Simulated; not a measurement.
# A geometry optimisation of C2H4BeF+ with B3LYP-D3(BJ)/def2-SVP

The starting geometry of this gas-phase singlet was optimised with GFN2-xTB.

```yaml
atoms:
  - { symbol: C, position_ang: [-2.5994, -1.2710, -2.0653] }
  - { symbol: C, position_ang: [-2.6052, -0.2549, -1.0931] }
  - { symbol: Be, position_ang: [-3.8647, 0.9433, -0.6857] }
  - { symbol: F, position_ang: [-4.8061, 1.8509, -0.3737] }
  - { symbol: H, position_ang: [-1.6768, -1.1856, -2.6792] }
  - { symbol: H, position_ang: [-3.4879, -1.3741, -2.6819] }
  - { symbol: H, position_ang: [-2.3019, -2.2341, -1.5979] }
  - { symbol: H, position_ang: [-1.6782, -0.2232, -0.5139] }
```

Task: Where would you expect an optimisation with B3LYP-D3(BJ)/def2-SVP to take it?

Result: It rearranges, giving a structure given below by its coordinates. Contacts that open: C1–H5 (1.11 → 2.14 Å). Contacts that close: C2–H5 (2.06 → 1.10 Å).

The energy falls by 1.13 eV over 34 steps:

```tsv
step	E − E(last) (eV)
1	1.133
5	1.091
8	1.090
12	1.051
16	0.921
19	0.891
23	0.240
27	0.028
30	0.000
34	0.000
```

Final geometry (Å):

```xyz
8

C    -2.8405   -1.4543   -1.8444
C    -2.1392   -0.3162   -1.5617
Be   -3.6228    0.4984   -0.9337
F    -4.6611    1.2186   -0.4368
H    -1.9188    0.4104   -2.3636
H    -3.3289   -1.6020   -2.8178
H    -2.9613   -2.2549   -1.1013
H    -1.5477   -0.2488   -0.6314
```

No frequencies were run, so the end isn't proven a minimum. Run with an electronic-structure code, 120 s on 1 thread of Arm Neoverse N1, on a shared host.
